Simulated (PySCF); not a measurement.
Isomers of C3H7FOSi, mass 106.025 u with the commonest isotopes. Level of theory: PBE0-D3(BJ)/def2-SVP geometry optimisation, gas phase (PySCF 2.14.0). One conformer each, none proved a minimum here; rigid rotors.

Problem. Order these by rotational constant A, largest first.
A. `[O:1]=[CH:2][C@@H:3]([F:4])[CH2:5][SiH3:6]` with O1–C2–C3–F4 -165°, C2–C3–C5–Si6 57°
B. `C[Si@@H]1OC[C@@H]1F`
C. `[CH2:1]=[C:2]([CH2:3][F:4])[SiH2:5][OH:6]` with C1–C2–C3–F4 -146°, C1–C2–Si5–O6 118°, C2–Si5–O6–H 41°
D. `[O:1]=[C:2]([SiH3:3])[CH2:4][CH2:5][F:6]` with O1–C2–C4–C5 112°, C2–C4–C5–F6 60°
E. `C[Si@@H]1OC[C@H]1F`

Solution. E (4664 MHz), A (4084 MHz), B (3758 MHz), D (3515 MHz), C (3298 MHz).

Problem. Order these by dipole moment, smallest first.
A. `[CH3:1][C@@H:2]1[O:3][SiH2:4][C@@H:5]1[F:6]` with C1–C2–O3–Si4 -112°, C2–O3–Si4–C5 -7°, O3–Si4–C5–F6 122°, C1–C2–C5–Si4 112°
B. `[Si@H]1(OC[C@@H]1F)C`
C. `[CH2:1]=[C:2]([CH2:3][F:4])[SiH2:5][OH:6]` with C1–C2–C3–F4 -146°, C1–C2–Si5–O6 118°, C2–Si5–O6–H 41°
D. `C[Si@@H]1OC[C@H]1F`
E. `[O:1]=[C:2]([SiH3:3])[CH2:4][CH2:5][F:6]` with O1–C2–C4–C5 112°, C2–C4–C5–F6 60°

Solution. A (0.87 D), B (1.13 D), D (2.01 D), E (2.32 D), C (2.80 D).

Problem. Order these by rotational constant B, smallest first.
A. `[CH2:1]=[C:2]([CH2:3][F:4])[SiH2:5][OH:6]` with C1–C2–C3–F4 -146°, C1–C2–Si5–O6 118°, C2–Si5–O6–H 41°
B. `[O:1]=[C:2]([SiH3:3])[CH2:4][CH2:5][F:6]` with O1–C2–C4–C5 112°, C2–C4–C5–F6 60°
C. `[CH3:1][C@@H:2]1[O:3][SiH2:4][C@@H:5]1[F:6]` with C1–C2–O3–Si4 -112°, C2–O3–Si4–C5 -7°, O3–Si4–C5–F6 122°, C1–C2–C5–Si4 112°
D. `[O:1]=[CH:2][C@@H:3]([F:4])[CH2:5][SiH3:6]` with O1–C2–C3–F4 -165°, C2–C3–C5–Si6 57°
E. `C[Si@@H]1OC[C@@H]1F`
F. `C1[C@H]([Si@H](C)O1)F`

Solution. D (2015 MHz), F (2221 MHz), B (2282 MHz), A (2573 MHz), E (2805 MHz), C (2988 MHz).

```tsv
SMILES	point group	Ia (u·Å²)	Ib (u·Å²)	Ic (u·Å²)	κ	μa (D)	μb (D)	μc (D)
C[Si@@H]1OC[C@H]1F	C1	108.37	227.53	291.22	-0.67	1.28	0.80	1.33
C=C(CF)[SiH2]O	C1	153.24	196.38	310.70	0.13	2.67	0.72	0.40
C[Si@@H]1OC[C@@H]1F	C1	134.47	180.15	261.59	-0.04	0.38	0.46	0.96
C[C@@H]1O[SiH2][C@@H]1F	C1	133.40	169.16	258.78	0.13	0.10	0.43	0.75
O=C([SiH3])CCF	C1	143.78	221.45	331.65	-0.24	2.09	0.27	0.96
O=C[C@@H](F)C[SiH3]	C1	123.76	250.77	355.09	-0.55	0.75	0.86	0.35
```

Run times: 6 timed runs behind this (PBE0-D3(BJ)/def2-SVP geometry optimisation; inputs of 13 atoms) took 30 to 56 s of wall time each (median 40 s), on one thread of Arm Neoverse V1. The hosts were shared with other jobs.
